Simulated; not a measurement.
Reactions of `Cl[Si](Cl)(Cl)[GeH2][Si](Cl)(Cl)Cl`.

Isolated molecules relaxed with PBE0-D4/def2-TZVP; ΔE leaves out vibrations. CCSD(T)/CBS is the MP2 limit (def2-TZVPP, def2-QZVPP) plus CCSD(T) − MP2 in def2-TZVPP, frozen cores. This one scheme is used for every species, atoms too. For atomizations the MP2-based limit and the directly extrapolated one differ by several kJ/mol either way, and by 10 to 25 for some Ge, Se and Sn compounds, so smaller differences from it don't rank the levels. Functionals use def2-TZVPP. B3LYP here is the variant with VWN-RPA as its local correlation; programs differ in this. No spin–orbit coupling; open shells (•) take unrestricted orbitals. Spin–orbit coupling would lower the free atoms: a little for Cl, Si; clearly for Ge. Elements past krypton have def2 core potentials. For Ge, Se, Te outer-core shells are correlated without core-valence functions, so the limit isn't a true one: a few kJ/mol of doubt a bond, and 10 to 20 or more in all where bonds break to atoms. Scalar relativity is left out up to krypton. Each species was taken in one conformer, which may not be the lowest.

```json
{"reaction": "`Cl[Si](Cl)(Cl)[GeH2][Si](Cl)(Cl)Cl` + H₂S → `S[Si](Cl)(Cl)Cl` + `Cl[Si](Cl)(Cl)[GeH3]`", "CCSD(T)/CBS(def2) (kJ/mol)": "-33"}
{"reaction": "`Cl[Si](Cl)(Cl)[GeH2][Si](Cl)(Cl)Cl` + `CC(C)N` → `CC(C)N[Si](Cl)(Cl)Cl` + `Cl[Si](Cl)(Cl)[GeH3]`", "CCSD(T)/CBS(def2) (kJ/mol)": "-53"}
{"reaction": "`Cl[Si](Cl)(Cl)[GeH2][Si](Cl)(Cl)Cl` + `CC(C)(C)O` → `CC(C)(C)O[Si](Cl)(Cl)Cl` + `Cl[Si](Cl)(Cl)[GeH3]`", "CCSD(T)/CBS(def2) (kJ/mol)": "-89"}
{"reaction": "`Cl[Si](Cl)(Cl)[GeH2][Si](Cl)(Cl)Cl` + H₂Se → `Cl[Si](Cl)(Cl)[SeH]` + `Cl[Si](Cl)(Cl)[GeH3]`", "CCSD(T)/CBS(def2) (kJ/mol)": "-36"}
{"reaction": "`Cl[Si](Cl)(Cl)[GeH2][Si](Cl)(Cl)Cl` + `C=CS` → `C=CS[Si](Cl)(Cl)Cl` + `Cl[Si](Cl)(Cl)[GeH3]`", "CCSD(T)/CBS(def2) (kJ/mol)": "?"}
{"reaction": "`Cl[Si](Cl)(Cl)[GeH2][Si](Cl)(Cl)Cl` → 6 Cl• + Ge• + 2 H• + 2 Si•", "CCSD(T)/CBS(def2) (kJ/mol)": "3454"}
{"reaction": "`Cl[Si](Cl)(Cl)[GeH2][Si](Cl)(Cl)Cl` + H–F → `F[Si](Cl)(Cl)Cl` + `Cl[Si](Cl)(Cl)[GeH3]`", "CCSD(T)/CBS(def2) (kJ/mol)": "?"}
{"reaction": "`Cl[Si](Cl)(Cl)[GeH2][Si](Cl)(Cl)Cl` + `CC(C)(C)N` → `CC(C)(C)N[Si](Cl)(Cl)Cl` + `Cl[Si](Cl)(Cl)[GeH3]`", "CCSD(T)/CBS(def2) (kJ/mol)": "-49"}
{"reaction": "`Cl[Si](Cl)(Cl)[GeH2][Si](Cl)(Cl)Cl` + H₂Te → `Cl[Si](Cl)(Cl)[TeH]` + `Cl[Si](Cl)(Cl)[GeH3]`", "CCSD(T)/CBS(def2) (kJ/mol)": "?"}
{"reaction": "`Cl[Si](Cl)(Cl)[GeH2][Si](Cl)(Cl)Cl` + `N=C=O` → `O=C=N[Si](Cl)(Cl)Cl` + `Cl[Si](Cl)(Cl)[GeH3]`", "CCSD(T)/CBS(def2) (kJ/mol)": "-68"}
```

(1) Fill in the missing values. (Estimate.)

Largest T1 diagnostic: 0.018, for `N=C=O`.

## Answers

(1) The calculation gave: `Cl[Si](Cl)(Cl)[GeH2][Si](Cl)(Cl)Cl` + `C=CS` → `C=CS[Si](Cl)(Cl)Cl` + `Cl[Si](Cl)(Cl)[GeH3]`: -31.8 kJ/mol; `Cl[Si](Cl)(Cl)[GeH2][Si](Cl)(Cl)Cl` + H–F → `F[Si](Cl)(Cl)Cl` + `Cl[Si](Cl)(Cl)[GeH3]`: -112.7 kJ/mol; `Cl[Si](Cl)(Cl)[GeH2][Si](Cl)(Cl)Cl` + H₂Te → `Cl[Si](Cl)(Cl)[TeH]` + `Cl[Si](Cl)(Cl)[GeH3]`: -34.0 kJ/mol.

Wall-clock times of runs on species here (2 to 19 atoms): PBE0-D4/def2-TZVPP single point (20 runs), 0.15 to 10 s each on 2 to 4 threads, plus one NVIDIA H100 GPU for 5 of the runs; CCSD(T)/def2-QZVPP single point (6 runs), 0.75 s to 5.6 min each on 2 to 4 threads; MP2/def2-QZVPP single point (14 runs), 5 to 50 s each on 2 to 4 threads, plus one NVIDIA H100 GPU for 5 of the runs; PBE0-D4/def2-TZVP relaxation (20 runs), 0.6 to 75 s each on 2 to 4 threads, plus one NVIDIA H100 GPU for 5 of the runs; CCSD(T)/def2-TZVPP single point (20 runs), 0.25 s to 17 min each on 2 to 4 threads, plus one NVIDIA H100 GPU for 5 of the runs; PBE0-D4/def2-TZVP vibrational analysis (16 runs), 1.2 s to 5.1 min each on 2 to 4 threads, plus one NVIDIA H100 GPU for 2 of the runs. They ran on various AMD EPYC, Arm Neoverse and Intel Xeon processors (where recorded). Some hosts and some GPUs were shared with other jobs. The program was a development build.
